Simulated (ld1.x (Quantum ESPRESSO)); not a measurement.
# How hard is this Yb (Z = 70) RRKJ potential?

- Element: Yb
- Generator: ld1.x (Quantum ESPRESSO) 7.5
- Type: norm-conserving RRKJ (Kleinman–Bylander form)
- Functional: PBE
- Relativity: scalar-relativistic
- Frozen core: [Kr] 4d10 4f13
- Valence charge: 11
- Reference configuration: 5s2 5p6 5d1.5 6s1.5 6p0
- Partial waves: 5p (bound): rc 1.75 bohr; 5d (bound): rc 2.55 bohr; 5s (bound): rc 1.40 bohr
- Local potential: the s channel
- Core correction: none

Occupied shells without a wave of their own: 6s. They enter only through the test configuration that unscreens the potential.

The pseudo-atom Hamiltonian at the reference potential is diagonalised in spherical Bessel functions j_l(qr) that vanish at 20 bohr, with q² up to the cutoff. All-electron valence levels (Ry): 5p -2.2395, 6p -0.0951, 5d -0.1166, 5s -4.3173, 6s -0.3246.

Q: How do the lowest levels (Ry) of each channel move with the cutoff, and are there ghosts?

A:

| cutoff (Ry) | p #1 | p #2 | p #3 | d #1 | s #1 | s #2 | s #3 | f #1 | Σ f·Δε (mRy) |
| --- | --- | --- | --- | --- | --- | --- | --- | --- | --- |
| 8 | -1.9868 | -0.0795 | 0.0458 | -0.0520 | -3.6672 | -0.2770 | -0.0010 | 0.0926 | 2996.3 |
| 15 | -2.1783 | -0.0924 | 0.0413 | -0.1090 | -3.9098 | -0.2906 | -0.0028 | 0.0926 | 1256.1 |
| 25 | -2.2014 | -0.0933 | 0.0410 | -0.1165 | -4.2275 | -0.3209 | -0.0070 | 0.0926 | 425.3 |
| 40 | -2.2366 | -0.0954 | 0.0404 | -0.1166 | -4.2846 | -0.3297 | -0.0082 | 0.0926 | 86.3 |
| 60 | -2.2393 | -0.0956 | 0.0403 | -0.1166 | -4.3045 | -0.3308 | -0.0083 | 0.0926 | 29.1 |
| 90 | -2.2395 | -0.0956 | 0.0403 | -0.1166 | -4.3159 | -0.3320 | -0.0085 | 0.0926 | 3.2 |
| 120 | -2.2395 | -0.0956 | 0.0403 | -0.1166 | -4.3166 | -0.3320 | -0.0085 | 0.0926 | 1.6 |
| 180 | -2.2395 | -0.0956 | 0.0403 | -0.1166 | -4.3173 | -0.3321 | -0.0085 | 0.0926 | 0.2 |
| 400 | -2.2395 | -0.0956 | 0.0403 | -0.1166 | -4.3174 | -0.3321 | -0.0085 | 0.0926 | 0.0 |

Result: no extra level below or beside the all-electron valence levels (p, d, s, f tested); 10 mRy is reached at 80 Ry and 1 mRy at 140 Ry.

Its largest configuration-test error is -327 meV.

Timing: the calculation behind this took 1.9 s of wall time on one thread (processor not recorded).
